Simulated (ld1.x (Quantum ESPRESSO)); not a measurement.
Pseudopotential generation for mendelevium: ultrasoft, LDA (PZ), fully relativistic.

The input file (ld1.x (Quantum ESPRESSO) 7.5):

```
&input
   title='Md', zed=101., rel=2, dft='PZ', iswitch=3,
   config='[Rn] 5f13 6d0 7s2 7p0', rel_dist='average',
   nld=7, rlderiv=3.25, eminld=-7.0, emaxld=5.0, deld=0.02
 /
 &inputp
   pseudotype=3, tm=.true., lloc=-2, rcloc=0.85,
   nlcc=.true.,
   which_augfun='PSQ', rmatch_augfun_nc=.true.,
   file_pseudopw='Md.UPF', file_wfcaegen='ae.wfc', file_wfcncgen='nc.wfc', file_beta='beta', file_chi='chi', file_wfcusgen='us.wfc'
 /
8
6S  1  0   2.00   0.00  1.85  2.15  0.0
7S  2  0   2.00   0.00  1.85  2.15  0.0
6P  2  1   6.00   0.00  2.55  2.70  0.0
7P  3  1   0.00   0.00  2.55  2.70  0.0
6D  3  2   0.00   0.00  2.30  3.00  0.0
6D  3  2   0.00   1.45  2.30  3.00  0.0
5F  4  3  13.00   0.00  1.00  1.10  0.0
5F  4  3   0.00   1.25  1.00  1.10  0.0
 &test
   configts(1)='5f13 6s2 6p6 6d0 7s2 7p0'
 /
```

Command:

```bash
ld1.x < Md.in > Md.out
```

The program printed (shortened: banner, matrices, multipoles, cross overlaps and the repeated all-electron block are left out):

```
Program LD1 v.7.5
 classical turning point too close to mesh           7           0          -1
 classical turning point too close to mesh           7           1           1
 classical turning point too close to mesh           7           1          -2
 state nlj           5           3   2.5000000000000000       not converged
 state nlj           5           3   3.5000000000000000       not converged
 state nlj           5           3   2.5000000000000000       not converged
 state nlj           5           3   3.5000000000000000       not converged
 state nlj           6           2   1.5000000000000000       not converged
 state nlj           6           2   2.5000000000000000       not converged
 state nlj           7           0  0.50000000000000000       not converged
 state nlj           7           1  0.50000000000000000       not converged
 state nlj           7           1   1.5000000000000000       not converged
 classical turning point too close to mesh           6           1          -2
 classical turning point too close to mesh           6           2           2
 classical turning point too close to mesh           6           2          -3
 classical turning point too close to mesh           7           1           1
 classical turning point too close to mesh           7           1          -2
 state nlj           6           2   2.5000000000000000       not converged
 state nlj           6           2   2.5000000000000000       not converged
     --------------------------- All-electron run ----------------------------

     Md
     dirac relativistic calculation

     atomic number is101.00
     dft =PZ   lsd =0 sic =0 latt =0  beta=0.20 tr2=1.0E-14
     Exchange-correlation= PZ
                           (   1   1   0   0   0   0   0)
     mesh =1299 r(mesh) = 100.47204 a.u. xmin = -7.00 dx = 0.01250
     1 Ry =  13.60569312 eV, c = 137.03599908

     n l j   nl                  e(Ry)          e(Ha)          e(eV)
     Spin orbit split results
     1 0 0.5 1S 1( 2.00)    -10740.8352     -5370.4176   -146136.5080
     2 0 0.5 2S 1( 2.00)     -2080.8114     -1040.4057    -28310.8807
     2 1 0.5 2P 1( 2.00)     -2011.3661     -1005.6831    -27366.0301
     2 1 1.5 2P 1( 4.00)     -1558.3439      -779.1719    -21202.3487
     3 0 0.5 3S 1( 2.00)      -540.0691      -270.0345     -7348.0139
     3 1 0.5 3P 1( 2.00)      -508.7065      -254.3533     -6921.3052
     3 1 1.5 3P 1( 4.00)      -401.7776      -200.8888     -5466.4631
     4 0 0.5 4S 1( 2.00)      -144.5283       -72.2642     -1966.4081
     4 1 0.5 4P 1( 2.00)      -130.0735       -65.0367     -1769.7401
     4 1 1.5 4P 1( 4.00)      -100.8958       -50.4479     -1372.7571
     3 2 1.5 3D 1( 4.00)      -354.3812      -177.1906     -4821.6025
     3 2 2.5 3D 1( 6.00)      -334.0322      -167.0161     -4544.7395
     5 0 0.5 5S 1( 2.00)       -33.2932       -16.6466      -452.9770
     5 1 0.5 5P 1( 2.00)       -27.3052       -13.6526      -371.5063
     5 1 1.5 5P 1( 4.00)       -19.6340        -9.8170      -267.1337
     4 2 1.5 4D 1( 4.00)       -78.6366       -39.3183     -1069.9058
     4 2 2.5 4D 1( 6.00)       -73.4990       -36.7495     -1000.0055
     6 0 0.5 6S 1( 2.00)        -4.5504        -2.2752       -61.9111
     5 2 1.5 5D 1( 4.00)       -11.0242        -5.5121      -149.9914
     5 2 2.5 5D 1( 6.00)        -9.8977        -4.9489      -134.6657
     4 3 2.5 4F 1( 6.00)       -44.1343       -22.0672      -600.4781
     4 3 3.5 4F 1( 8.00)       -42.6982       -21.3491      -580.9390
     6 1 0.5 6P 1( 2.00)        -2.7762        -1.3881       -37.7728
     6 1 1.5 6P 1( 4.00)        -1.6276        -0.8138       -22.1445
     5 3 2.5 5F 1( 5.57)        -0.4855        -0.2427        -6.6053
     5 3 3.5 5F 1( 7.43)        -0.3279        -0.1640        -4.4614
     6 2 1.5 6D 1( 0.00)        -0.0609        -0.0305        -0.8287
     6 2 2.5 6D 1( 0.00)        -0.0324        -0.0162        -0.4403
     7 0 0.5 7S 1( 2.00)        -0.3178        -0.1589        -4.3244
     7 1 0.5 7P 1( 0.00)        -0.1021        -0.0511        -1.3896
     7 1 1.5 7P 1( 0.00)        -0.0538        -0.0269        -0.7315
     Averaged results
     1 0     1S 1( 2.00)    -10740.8352     -5370.4176   -146136.5080
     2 0     2S 1( 2.00)     -2080.8114     -1040.4057    -28310.8807
     2 1     2P 1( 6.00)     -1709.3513      -854.6756    -23256.9091
     3 0     3S 1( 2.00)      -540.0691      -270.0345     -7348.0139
     3 1     3P 1( 6.00)      -437.4206      -218.7103     -5951.4104
     4 0     4S 1( 2.00)      -144.5283       -72.2642     -1966.4081
     4 1     4P 1( 6.00)      -110.6217       -55.3108     -1505.0847
     3 2     3D 1(10.00)      -342.1718      -171.0859     -4655.4847
     5 0     5S 1( 2.00)       -33.2932       -16.6466      -452.9770
     5 1     5P 1( 6.00)       -22.1910       -11.0955      -301.9246
     4 2     4D 1(10.00)       -75.5541       -37.7770     -1027.9656
     6 0     6S 1( 2.00)        -4.5504        -2.2752       -61.9111
     5 2     5D 1(10.00)       -10.3483        -5.1742      -140.7960
     4 3     4F 1(14.00)       -43.3137       -21.6568      -589.3129
     6 1     6P 1( 6.00)        -2.0105        -1.0052       -27.3540
     5 3     5F 1(13.00)        -0.3954        -0.1977        -5.3802
     6 2     6D 1( 0.00)        -0.0438        -0.0219        -0.5957
     7 0     7S 1( 2.00)        -0.3178        -0.1589        -4.3244
     7 1     7P 1( 0.00)        -0.0699        -0.0349        -0.9508

     final scf error:  2.4E-15 reached in  41 iterations

     Etot =  -71681.145437 Ry,  -35840.572718 Ha, -975271.667520 eV

     Ekin =   93685.839968 Ry,   46842.919984 Ha, 1274660.788572 eV
     Encl = -190631.776666 Ry,  -95315.888333 Ha,-2593677.452813 eV
     Eh   =   26375.188041 Ry,   13187.594020 Ha,  358852.714540 eV
     Exc  =   -1110.396779 Ry,    -555.198389 Ha,  -15107.717819 eV

     normalization and overlap integrals

     s(1S/1S) =  1.000000  <r> =   0.0118  <r2> =    0.0002  r(max) =   0.0067
     s(2S/2S) =  1.000000  <r> =   0.0486  <r2> =    0.0029  r(max) =   0.0417
     s(2P/2P) =  1.000000  <r> =   0.0388  <r2> =    0.0019  r(max) =   0.0297
     s(2P/2P) =  1.000000  <r> =   0.0503  <r2> =    0.0031  r(max) =   0.0392
     s(3S/3S) =  1.000000  <r> =   0.1272  <r2> =    0.0187  r(max) =   0.1191
     s(3P/3P) =  1.000000  <r> =   0.1188  <r2> =    0.0166  r(max) =   0.1091
     s(3P/3P) =  1.000000  <r> =   0.1395  <r2> =    0.0227  r(max) =   0.1284
     s(4S/4S) =  1.000000  <r> =   0.2743  <r2> =    0.0851  r(max) =   0.2618
     s(4P/4P) =  1.000000  <r> =   0.2712  <r2> =    0.0840  r(max) =   0.2586
     s(4P/4P) =  1.000000  <r> =   0.3106  <r2> =    0.1096  r(max) =   0.2967
     s(3D/3D) =  1.000000  <r> =   0.1196  <r2> =    0.0168  r(max) =   0.0988
     s(3D/3D) =  1.000000  <r> =   0.1255  <r2> =    0.0184  r(max) =   0.1038
     s(5S/5S) =  1.000000  <r> =   0.5555  <r2> =    0.3454  r(max) =   0.5339
     s(5P/5P) =  1.000000  <r> =   0.5718  <r2> =    0.3677  r(max) =   0.5406
     s(5P/5P) =  1.000000  <r> =   0.6546  <r2> =    0.4814  r(max) =   0.6203
     s(4D/4D) =  1.000000  <r> =   0.3039  <r2> =    0.1064  r(max) =   0.2822
     s(4D/4D) =  1.000000  <r> =   0.3150  <r2> =    0.1141  r(max) =   0.2930
     s(6S/6S) =  1.000000  <r> =   1.2296  <r2> =    1.6928  r(max) =   1.1161
     s(5D/5D) =  1.000000  <r> =   0.7139  <r2> =    0.5794  r(max) =   0.6521
     s(5D/5D) =  1.000000  <r> =   0.7422  <r2> =    0.6262  r(max) =   0.6770
     s(4F/4F) =  1.000000  <r> =   0.2971  <r2> =    0.1026  r(max) =   0.2429
     s(4F/4F) =  1.000000  <r> =   0.3025  <r2> =    0.1061  r(max) =   0.2490
     s(6P/6P) =  1.000000  <r> =   1.3743  <r2> =    2.1330  r(max) =   1.2182
     s(6P/6P) =  1.000000  <r> =   1.6778  <r2> =    3.1969  r(max) =   1.4332
     s(5F/5F) =  1.000000  <r> =   1.0711  <r2> =    1.4354  r(max) =   0.7964
     s(5F/5F) =  1.000000  <r> =   1.1216  <r2> =    1.6011  r(max) =   0.8166
     s(6D/6D) =  1.000000  <r> =   3.7272  <r2> =   18.0082  r(max) =   2.2759
     s(6D/6D) =  1.000000  <r> =   4.3772  <r2> =   25.2288  r(max) =   2.5789
     s(7S/7S) =  1.000000  <r> =   3.7494  <r2> =   16.0382  r(max) =   3.1108
     s(7P/7P) =  1.000000  <r> =   5.2177  <r2> =   31.6260  r(max) =   4.1991
     s(7P/7P) =  1.000000  <r> =   6.5115  <r2> =   49.4082  r(max) =   5.2587

     ------------------------ End of All-electron run ------------------------

     --------------------- Generating US pseudopotential ---------------------

      Generating local potential from pseudized AE potential:
      Matching radius rcloc =   0.8500
      Enforcing V''(0)=0 (lloc=-2)

      Local pseudo, rcloc= 0.848 Estimated cut-off energy=    43.97 Ry

      Computing core charge for nlcc:

       r > 0.76 : true rho core
       r < 0.76 : rho core = a sin(br)/r    a=  65.72  b=   3.33

      Integrated core pseudo-charge :  21.71

     Fully relativistic calculation: |psi|^2

     Wfc 6S LC norm =  0.99957767 SC norm =  0.00042233 missing  0.00000000

     Wfc 7S LC norm =  0.99996129 SC norm =  0.00003699 missing  0.00000172

     Wfc 6P LC norm =  0.99966528 SC norm =  0.00033471 missing  0.00000001

     Wfc 6P LC norm =  0.99977892 SC norm =  0.00022090 missing  0.00000018

     Wfc 7P LC norm =  0.99998195 SC norm =  0.00001782 missing  0.00000024

     Wfc 7P LC norm =  0.99998827 SC norm =  0.00000991 missing  0.00000183

     Wfc 6D LC norm =  0.99995266 SC norm =  0.00004717 missing  0.00000018

     Wfc 6D LC norm =  0.99996578 SC norm =  0.00003067 missing  0.00000355

     Wfc 5F LC norm =  0.99944834 SC norm =  0.00055166 missing  0.00000000

     Wfc 5F LC norm =  0.99948297 SC norm =  0.00051688 missing  0.00000014
      Wfc-us  6S rcutus= 2.138  Estimated cut-off energy=    12.43 Ry
      Wfc-us  7S rcutus= 2.138  Estimated cut-off energy=    25.07 Ry
      Wfc-us  6P rcutus= 2.677  Estimated cut-off energy=    12.43 Ry
      Wfc-us  6P rcutus= 2.677  Estimated cut-off energy=    11.92 Ry
      Wfc-us  7P rcutus= 2.677  Estimated cut-off energy=    23.18 Ry
      Wfc-us  7P rcutus= 2.677  Estimated cut-off energy=    21.99 Ry
      Wfc-us  6D rcutus= 3.034  Estimated cut-off energy=    12.25 Ry
      Wfc-us  6D rcutus= 3.034  Estimated cut-off energy=    12.14 Ry
      Wfc-us  6D rcutus= 3.034  Estimated cut-off energy=    22.41 Ry
      Wfc-us  6D rcutus= 3.034  Estimated cut-off energy=    21.70 Ry
      Wfc-us  5F rcutus= 1.089  Estimated cut-off energy=   132.12 Ry
      Wfc-us  5F rcutus= 1.089  Estimated cut-off energy=   131.78 Ry
      Wfc-us  5F rcutus= 1.089  Estimated cut-off energy=   139.02 Ry
      Wfc-us  5F rcutus= 1.089  Estimated cut-off energy=   137.55 Ry

     Q pseudized with Bessel functions
     Expected ecutrho=     581.5574 due to l1=  3   l2=  3

     ------------------- End of pseudopotential generation -------------------

 classical turning point too close to mesh           7           0          -1
 classical turning point too close to mesh           7           1           1
 classical turning point too close to mesh           7           1          -2
 state nlj           5           3   2.5000000000000000       not converged
 state nlj           5           3   3.5000000000000000       not converged
 state nlj           5           3   2.5000000000000000       not converged
 state nlj           5           3   3.5000000000000000       not converged
 state nlj           6           2   1.5000000000000000       not converged
 state nlj           6           2   2.5000000000000000       not converged
 state nlj           7           0  0.50000000000000000       not converged
 state nlj           7           1  0.50000000000000000       not converged
 state nlj           7           1   1.5000000000000000       not converged
 classical turning point too close to mesh           6           1          -2
 classical turning point too close to mesh           6           2           2
 classical turning point too close to mesh           6           2          -3
 classical turning point too close to mesh           7           1           1
 classical turning point too close to mesh           7           1          -2
 state nlj           6           2   2.5000000000000000       not converged
 state nlj           6           2   2.5000000000000000       not converged
     Computing logarithmic derivative in   3.24998
     Computing logarithmic derivative in   3.24998
     Computing the partial wave expansion
     R is outside the sphere for l=    0 j= 0.50
     R is outside the sphere for l=    0 j= 0.50
     R is outside the sphere for l=    1 j= 0.50
     R is outside the sphere for l=    1 j= 0.50
     R is outside the sphere for l=    1 j= 1.50
     R is outside the sphere for l=    1 j= 1.50
     R is outside the sphere for l=    2 j= 1.50
     R is outside the sphere for l=    2 j= 1.50
     R is outside the sphere for l=    2 j= 2.50
     R is outside the sphere for l=    2 j= 2.50
     R is outside the sphere for l=    3 j= 2.50
     R is outside the sphere for l=    3 j= 2.50
     R is outside the sphere for l=    3 j= 3.50
     R is outside the sphere for l=    3 j= 3.50

     ---------------------- Testing the pseudopotential ----------------------

     Md
     dirac relativistic calculation

     atomic number is101.00   valence charge is 23.00
     dft =PZ   lsd =0 sic =0 latt =0  beta=0.20 tr2=1.0E-14
     mesh =1299 r(mesh) = 100.47204 xmin = -7.00 dx = 0.01250

     n l  j  nl             e AE (Ry)       e PS (Ry)    De AE-PS (Ry)
     4 3 2.5 5F   1( 5.57)       -0.48548       -0.48538       -0.00010
     4 3 3.5 5F   1( 7.43)       -0.32791       -0.32795        0.00004
     1 0 0.5 6S   1( 2.00)       -4.55038       -4.55038       -0.00000
     2 1 0.5 6P   1( 2.00)       -2.77625       -2.77625        0.00000
     2 1 1.5 6P   1( 4.00)       -1.62759       -1.62759        0.00000
     3 2 1.5 6D   1( 0.00)       -0.06091       -0.06091       -0.00000
     3 2 2.5 6D   1( 0.00)       -0.03236       -0.03236        0.00000
     2 0 0.5 7S   1( 2.00)       -0.31784       -0.31784       -0.00000
     3 1 0.5 7P   1( 0.00)       -0.10213       -0.10213       -0.00000
     3 1 1.5 7P   1( 0.00)       -0.05376       -0.05376       -0.00000

     eps = 2.9E-16  iter =  6

     Etot =  -71681.145437 Ry,  -35840.572718 Ha, -975271.667520 eV
     Etotps =  -436.550319 Ry,    -218.275160 Ha,   -5939.569676 eV

     Ekin =     217.590286 Ry,     108.795143 Ha,    2960.466653 eV
     Encl =    -990.765384 Ry,    -495.382692 Ha,  -13480.049776 eV
     Ehrt =     353.249677 Ry,     176.624839 Ha,    4806.206702 eV
     Ecxc =    -110.771110 Ry,     -55.385555 Ha,   -1507.117733 eV
     (Ecc =     -62.454044 Ry,     -31.227022 Ha,    -849.730555 eV)
     Epseu=      94.146213 Ry,      47.073106 Ha,    1280.924479 eV

     ---------------------- End of pseudopotential test ----------------------
```

The ghost test of this file was not conclusive. Its overlap operator is not positive definite in a basis up to 400 Ry (lowest eigenvalue s -0.01, p1/2 -0.93, p3/2 -0.58, d3/2 -0.68, d5/2 -0.26), so the file is unfit for use: the generalised eigenproblem breaks down once the basis is large enough, and its test numbers describe a broken file.

Generation and configuration tests took about 7.2 s on one core of a shared server CPU.

Transferability test of the new file with ld1.x, input:

```
&input
   title='Md', zed=101., rel=2, dft='PZ', iswitch=2,
   config='[Rn] 5f13 6d0 7s2 7p0', rel_dist='average'
 /
 &test
   file_pseudo='Md.UPF', nconf=8,
   configts(1)='5f13 6s2 6p6 6d0 7s2 7p0',
   configts(2)='5f13 6s2 6p6 6d0 7s1 7p0',
   configts(3)='5f13 6s2 6p6 6d0 7s0 7p0',
   configts(4)='5f12 6s2 6p6 6d0 7s0 7p0',
   configts(5)='5f13 6s2 6p6 6d1 7s1 7p0',
   configts(6)='5f13 6s2 6p6 6d0 7s1.5 7p0',
   configts(7)='5f11 6s2 6p6 6d0 7s0 7p0',
   configts(8)='5f13 6s1 6p6 6d0 7s2 7p0'
 /
```

```bash
ld1.x < Md.test.in > Md.test.out
```

Pseudopotential blocks of its output, shortened (energy terms left out; the distinct warnings before each block abridged to one line each):

```
     ---------------------- Testing the pseudopotential ----------------------

     n l  j  nl             e AE (Ry)       e PS (Ry)    De AE-PS (Ry)
     4 3 2.5 5F   1( 5.57)       -0.48548       -0.48538       -0.00010
     4 3 3.5 5F   1( 7.43)       -0.32791       -0.32795        0.00004
     1 0 0.5 6S   1( 2.00)       -4.55038       -4.55038       -0.00000
     2 1 0.5 6P   1( 2.00)       -2.77625       -2.77625        0.00000
     2 1 1.5 6P   1( 4.00)       -1.62759       -1.62759        0.00000
     3 2 1.5 6D   1( 0.00)       -0.06091       -0.06091       -0.00000
     3 2 2.5 6D   1( 0.00)       -0.03236       -0.03236        0.00000
     2 0 0.5 7S   1( 2.00)       -0.31784       -0.31784       -0.00000
     3 1 0.5 7P   1( 0.00)       -0.10213       -0.10213       -0.00000
     3 1 1.5 7P   1( 0.00)       -0.05376       -0.05376       -0.00000

     eps = 3.0E-16  iter =  6

     Etot =  -71681.145437 Ry,  -35840.572719 Ha, -975271.667523 eV
     Etotps =  -436.550319 Ry,    -218.275160 Ha,   -5939.569676 eV

     ---------------------- End of pseudopotential test ----------------------

          Warning: n=1, l=0 expected 0 nodes, found 1
     Warning: n=2, l=1 expected 0 nodes, found 1
     Warning: n=3, l=2 expected 0 nodes, found 1
     ---------------------- Testing the pseudopotential ----------------------

     n l  j  nl             e AE (Ry)       e PS (Ry)    De AE-PS (Ry)
     4 3 2.5 5F   1( 5.57)       -0.99872       -0.97946       -0.01926  !
     4 3 3.5 5F   1( 7.43)       -0.84079       -0.82268       -0.01811  !
     1 0 0.5 6S   1( 2.00)       -5.06676       -5.05348       -0.01327  !
     2 1 0.5 6P   1( 2.00)       -3.29262       -3.27948       -0.01315  !
     2 1 1.5 6P   1( 4.00)       -2.14096       -2.13179       -0.00917  !
     3 2 1.5 6D   1( 0.00)       -0.50362       -0.53672        0.03310  !
     3 2 2.5 6D   1( 0.00)       -0.45720       -0.51113        0.05393  !
     2 0 0.5 7S   1( 1.00)       -0.73661       -0.75367        0.01706  !
     3 1 0.5 7P   1( 0.00)       -0.46030       -0.46195        0.00165
     3 1 1.5 7P   1( 0.00)       -0.36747       -0.36429       -0.00319

     eps = 1.6E-15  iter = 20

     Etot =  -71680.622669 Ry,  -35840.311335 Ha, -975264.554902 eV
     Etotps =  -436.021990 Ry,    -218.010995 Ha,   -5932.381395 eV
     dEtot_ae =       0.522768 Ry
     dEtot_ps =       0.528329 Ry,   Delta E=      -0.005561 Ry

     ---------------------- End of pseudopotential test ----------------------

          BEWARE! Errors in PS-KS equations
     Warning: n=4, l=3 expected 0 nodes, found 1
     ---------------------- Testing the pseudopotential ----------------------

     n l  j  nl             e AE (Ry)       e PS (Ry)    De AE-PS (Ry)
     4 3 2.5 5F   1( 5.57)       -1.58600       -3.86586        2.27986  !
     4 3 3.5 5F   1( 7.43)       -1.42748       -3.69795        2.27047  !
     1 0 0.5 6S   1( 2.00)       -5.65868       -7.37093        1.71226  !
     2 1 0.5 6P   1( 2.00)       -3.88375       -6.08718        2.20343  !
     2 1 1.5 6P   1( 4.00)       -2.72549       -4.79991        2.07442  !
     3 2 1.5 6D   1( 0.00)       -1.01088       -1.01088        0.00000
     3 2 2.5 6D   1( 0.00)       -0.94906       -0.94906        0.00000
     2 0 0.5 7S   1( 0.00)       -1.18384       -1.32411        0.14027  !
     3 1 0.5 7P   1( 0.00)       -0.84344       -0.91823        0.07479  !
     3 1 1.5 7P   1( 0.00)       -0.70144       -0.90766        0.20622  !

     eps = 7.9E-15  iter = 28

     Etot =  -71679.661536 Ry,  -35839.830768 Ha, -975251.478013 eV
     Etotps =  -436.202137 Ry,    -218.101068 Ha,   -5934.832416 eV
     dEtot_ae =       1.483902 Ry
     dEtot_ps =       0.348182 Ry,   Delta E=       1.135719 Ry

     ---------------------- End of pseudopotential test ----------------------

          ---------------------- Testing the pseudopotential ----------------------

     n l  j  nl             e AE (Ry)       e PS (Ry)    De AE-PS (Ry)
     4 3 2.5 5F   1( 5.14)       -2.71736       -2.68104       -0.03632  !
     4 3 3.5 5F   1( 6.86)       -2.54996       -2.51896       -0.03100  !
     1 0 0.5 6S   1( 2.00)       -6.74772       -6.76248        0.01476  !
     2 1 0.5 6P   1( 2.00)       -4.93566       -4.95667        0.02101  !
     2 1 1.5 6P   1( 4.00)       -3.70225       -3.73878        0.03653  !
     3 2 1.5 6D   1( 0.00)       -1.80557       -2.22184        0.41627  !
     3 2 2.5 6D   1( 0.00)       -1.71734       -1.71734        0.00000
     2 0 0.5 7S   1( 0.00)       -1.83759       -2.11307        0.27547  !
     3 1 0.5 7P   1( 0.00)       -1.41810       -1.31479       -0.10331  !
     3 1 1.5 7P   1( 0.00)       -1.21136       -1.19513       -0.01623  !

     eps = 6.5E-15  iter = 22

     Etot =  -71677.613747 Ry,  -35838.806874 Ha, -975223.616435 eV
     Etotps =  -432.966082 Ry,    -216.483041 Ha,   -5890.803642 eV
     dEtot_ae =       3.531690 Ry
     dEtot_ps =       3.584237 Ry,   Delta E=      -0.052548 Ry

     ---------------------- End of pseudopotential test ----------------------
```

The test run then stopped with an error in chargeps: “negative rho”.
